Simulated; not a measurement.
Consider the redistribution: `C[Si](C)(O)[SiH3]` + `[AlH2][SiH2]P` → `C[Si](C)(O)P` + `[AlH2][SiH2][SiH3]`.

Calculated with an electronic-structure code (gas phase, PBE0-D4/def2-TZVP geometries, no zero-point term in ΔE). CCSD(T)/CBS adds triple-zeta CCSD(T) − MP2 to the extrapolated MP2 energy (def2 sets, frozen cores). Functionals use def2-TZVPP. One conformer a species, not always the lowest.

```
             level  ΔE (eV)
            r2SCAN    -0.18
CCSD(T)/def2-TZVPP    -0.18
```

Q: What does CCSD(T)/CBS give? (An estimate is asked.)

A: the program gave: -0.18 eV. The listed levels differ from it by 0.00, 0.00 eV.

Largest T1 diagnostic among the species: 0.014.

CCSD(T)/CBS has its own doubt, a few kJ/mol and more with outer-core shells, so smaller differences from it don't rank the levels.

Wall times of runs on species here: PBE0-D4/def2-TZVP vibrational analysis (3 runs), 72 s to 3.8 min each. They ran on 2 to 4 threads of various Arm Neoverse and Intel Xeon processors. Shared hosts; development build.
